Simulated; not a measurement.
Reactions of C₂H₇ClInN (`C[CH2][In]([NH2])[Cl]`).

Program: an electronic-structure code. Geometries: PBE0-D4/def2-TZVP. ΔE: electronic, gas phase. CBS: MP2 limit from def2 TZ/QZ plus the TZ coupled-cluster correction, frozen cores. This one scheme is used for every species. DFT in def2-TZVPP. Elements past krypton have def2 core potentials. For Br, Ge, In outer-core shells are correlated without core-valence functions, which leaves a few kJ/mol of doubt a bond. Scalar relativity is left out up to krypton. Each species was taken in one conformer, which may not be the lowest.

```csv
reaction,ωB97M-V (kJ/mol),CCSD(T)/CBS(def2) (kJ/mol)
`C[CH2][In]([NH2])[Cl]` + `C=CNC` → `C=CN(C)C` + `[CH3][In]([NH2])[Cl]`,1,4
`C[CH2][In]([NH2])[Cl]` + `[OH][GeH3]` → `CC[O][GeH3]` + `[NH2][InH][Cl]`,52,63
`C[CH2][In]([NH2])[Cl]` + `C=CS` → `C=CSCC` + `[NH2][InH][Cl]`,9,17
`C[CH2][In]([NH2])[Cl]` + `N[SiH](O)Br` → `CN[SiH](O)Br` + `[CH3][In]([NH2])[Cl]`,27,31
```

Largest T1 diagnostic: 0.014, for `[NH2][InH][Cl]`.

Wall-clock times of runs on species here: PBE0-D4/def2-TZVP vibrational analysis (8 runs), 11 s to 3.2 min each. They ran on 2 to 4 threads of various Arm Neoverse and Intel Xeon processors (where recorded). Some shared hosts; development build.
